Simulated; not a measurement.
Program: an electronic-structure code. Geometries: PBE0-D4/def2-TZVP. ΔE: electronic, gas phase. CCSD(T)/CBS adds triple-zeta CCSD(T) − MP2 to the extrapolated MP2 energy (def2 sets, frozen cores). DFT in def2-TZVPP. B3LYP here is the variant with VWN-RPA as its local correlation; programs differ in this. Elements past krypton have def2 core potentials. For Ga, I outer-core shells are correlated without core-valence functions, which leaves a few kJ/mol of doubt a bond. Scalar relativity is left out up to krypton. One conformer a species, not always the lowest.

Reaction (redistribution): `C[S][GaH][Cl]` + `[SiH3]C[SiH2]I` → `[SiH3][CH2][GaH][Cl]` + `CS[SiH2]I`

```csv
level,ΔE (kJ/mol)
PBE-D4,33.8
ωB97X-V,35.7
r2SCAN,37.2
B3LYP,37.7
HF/def2-TZVPP,42.2
SCS-MP2/def2-TZVPP,34.5
HF/CBS(def2),41.4
MP2/CBS(def2),30.2
```

**Question.** What does CCSD(T)/CBS give? (An estimate is asked.)

**Answer.** The calculation gave: +33.0 kJ/mol. The listed levels differ from it by 0.8, 2.7, 4.2, 4.7, 9.2, 1.5, 8.4, -2.8 kJ/mol.

Largest T1 diagnostic among the species: 0.012.

In def2-TZVPP, CCSD(T) changes the Hartree–Fock value by −6.0 kJ/mol (the triples alone add −0.3 kJ/mol) and MP2 changes it by −8.8 kJ/mol.

CCSD(T)/CBS has its own doubt, a few kJ/mol and more with outer-core shells, so smaller differences from it don't rank the levels.

Wall-clock times of runs on species here (8 to 11 atoms): PBE-D4/def2-TZVPP single point (4 runs), 2.5 to 3.1 s each; CCSD(T)/def2-TZVPP single point (4 runs), 93 s to 4.3 min each. They ran on 2 to 4 threads of Arm Neoverse V1 or Intel Xeon Platinum 8581C (where recorded). Some hosts were shared with other jobs. The program was a development build.
